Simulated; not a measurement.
Results of a calculation; reference values are marked as such.
Problem. Coulomb parameter of the 5f shell of the americium ion Am+ in the model configuration [Rn] 5f5 7s1 7p2, as a second difference U = [E(n + 0.5) + E(n - 0.5) - 2 E(n)] / (0.5)^2 with all orbitals relaxed. "Bare": the charge of the atom changes with n. "Screened": the 7p shell takes up the change at fixed total charge, which measures U(5f,5f) + U(7p,7p) - 2 U(5f,7p). Level of theory: scalar-relativistic Kohn-Sham, PBEsol, spin-unpolarised, spherical densities, point nucleus (a radial shooting solver on a logarithmic mesh with Libxc functionals). Estimate both.

Solution. U(bare) = 13.014 eV, U(screened by 7p) = 5.853 eV, against the Slater integral F0(5f,5f) = 20.618 eV with frozen orbitals.

Run times: 5 timed runs behind this took 0.26 to 0.29 s of wall time each (median 0.27 s), on one thread (processor not recorded).
